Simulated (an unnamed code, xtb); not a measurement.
C4H5ClSi: 3 structures ranked

3 gas-phase structures of C4H5ClSi, from a drawn sample of its isomers (lower ones may exist). Each was relaxed with GFN2-xTB:

A. `ClC1=CC=C[SiH2]1`, a singlet
B. `ClC1=C[SiH2]C=C1`, a singlet
C. `Cl[SiH]1C=CC=C1`, a singlet

Question: Which do you expect lowest at r2SCAN-D4/def2-SVP, and how would the others follow?

Answer: Calculated order at r2SCAN-D4/def2-SVP: C (0.000), B (1.391), A (1.510) eV.

Energies above the lowest of each column, in eV; the last columns are at B3LYP-D3(BJ)/def2-SVP geometries:

```csv
structure,GFN2-xTB,HF/STO-3G,r2SCAN-D4/def2-SVP,B3LYP-D3(BJ)/def2-SVP,CCSD(T)/def2-SVP + ΔMP2/def2-TZVPP
C,0.000,0.000,0.000,0.000,0.000
B,0.882,1.454,1.391,1.421,1.481
A,0.956,1.510,1.510,1.516,1.605
```

Every level run on C puts it lowest or level with the lowest. ΔMP2 is the change of the MP2 energy from the smaller to the larger basis.

Programs: unnamed code, xtb 6.7.1.

Wall time of the runs with 11 atoms in the input: unnamed code (15 runs), 1.2 to 76 s each. They ran on 2 threads of Intel Xeon at 2.5 GHz (Skylake/Cascade Lake). The hosts were shared, so the times are rough. The unnamed code was a development build.
